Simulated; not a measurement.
Relaxation path of Al(Me)(OSiH3) (intended: SMILES [CH3][Al][O][SiH3]) (positions of Al1 and C2 exchanged). Calculation: PBE0/def2-TZVP, unrestricted.

SMILES: [Al]([O][SiH3])[CH3]
```xyz
10

Al    -1.4608     1.1699     1.7261
C      0.0835    -0.0125     1.1194
H     -1.9791     0.6632     2.5456
H     -2.2025     1.4007     0.9581
H     -1.0897     2.1212     2.1208
O      0.7204    -0.5575    -0.3485
Si     1.3581    -1.0927    -1.7595
H      0.2840    -1.7711    -2.4839
H      2.4421    -2.0074    -1.4020
H      1.8442     0.0862    -2.4761
```
Charge 0, spin multiplicity 2.

Energy above the end point at the optimiser's evaluations (trial steps that it rejected included):

(evaluation, kcal/mol): (1, 372.86); (3, 87.37); (4, 55.37); (6, 51.62); (8, 51.44); (10, 50.99); (11, 50.68); (13, 49.63); (15, 46.30); (17, 36.20); (18, 30.48); (20, 15.38); (22, 7.97); (24, 0.93); (25, 0.16); (27, 0.01); (29, 0.00); (31, 0.00); (32, 0.04); (34, 0.00)

Distances along the way (Å):

```tsv
evaluation	Al1–O6	C2–H3	C2–H4	Al1–H3
1	3.47	2.60	2.69	1.09
7	3.12	2.82	2.93	1.60
14	3.01	3.03	2.99	1.60
20	3.07	2.92	3.03	1.59
27	2.89	2.99	3.05	1.59
34	2.89	2.99	3.05	1.59
```

Outcome: it rearranges, SMILES [AlH2][CH]O[SiH3]; very flat minimum (lowest mode 19 cm⁻¹; its symmetry is not resolved) (C1). Another start of this set ends 69.8 kcal/mol lower at this level (the intended structure, SMILES [CH3][Al][O][SiH3]; Cs). <S²> = 0.75.
